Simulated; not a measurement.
Someone proposes this structure and relaxes it. Neopentasilane (intended: SMILES [SiH3][Si]([SiH3])([SiH3])[SiH3]), all coordinates scaled by 1.25.

```xyz
17

Si    -0.4832    -1.1006    -2.6691
Si    -0.0040    -0.0009     0.0031
Si    -0.0337     2.9261    -0.1108
Si    -2.0967    -0.9081     1.8339
Si     2.6126    -0.9208     0.9464
H     -2.0965    -0.5842    -3.3635
H     -0.4781    -2.9310    -2.6840
H      0.7829    -0.5696    -3.8801
H      0.2789     3.6884     1.5245
H     -1.6412     3.5830    -0.6883
H      1.2360     3.6000    -1.2439
H     -3.7629    -0.3527     1.3159
H     -2.1814    -2.7311     1.9655
H     -1.8511    -0.2802     3.5362
H      2.7211    -2.7453     1.0504
H      3.9759    -0.3851    -0.1515
H      3.0215    -0.2877     2.6152
```
Charge 0, spin multiplicity 1.

**Question.** Where does a relaxation with B3LYP (VWN5)/def2-TZVP, restricted as run take it?

**Answer.** After 9 energy evaluations the energy has fallen by 261.8 kcal/mol and the intended bonds are there. Against the start: Newly counted as bonds: Si1–Si2 (2.93 → 2.36 Å), Si1–H6 (1.83 → 1.48 Å), Si1–H7 (1.83 → 1.48 Å), Si1–H8 (1.83 → 1.48 Å), Si2–Si3 (2.93 → 2.36 Å), Si2–Si4 (2.92 → 2.36 Å), Si2–Si5 (2.93 → 2.36 Å), Si3–H9 (1.83 → 1.48 Å), and likewise all the remaining Si–H bonds. The end point (Td): minimum.

Final geometry:
```xyz
17

Si    -0.3993    -0.8776    -2.1498
Si    -0.0001     0.0004     0.0001
Si    -0.0197     2.3545    -0.0965
Si    -1.6819    -0.7398     1.4750
Si     2.1008    -0.7368     0.7714
H     -1.7198    -0.4282    -2.6577
H     -0.3896    -2.3615    -2.1136
H      0.6487    -0.4236    -3.0982
H      0.2347     2.9310     1.2475
H     -1.3370     2.8429    -0.5760
H      1.0298     2.8447    -1.0248
H     -3.0155    -0.2786     1.0143
H     -1.6953    -2.2225     1.5446
H     -1.4459    -0.2071     2.8404
H      2.1367    -2.2192     0.8411
H      3.1778    -0.2830    -0.1439
H      2.3758    -0.1955     2.1260
```

Bonds are judged by distance (1.2 times the sum of covalent radii, 1.32 for bridging hydrogen, 1.5 where pieces are held stiffly; atoms across a flat four-ring of two O, N, S or halogen bridges, and doubly bridged s-block atoms, are not joined).

The first relaxation and Hessian took around 19 core-minutes (rough).
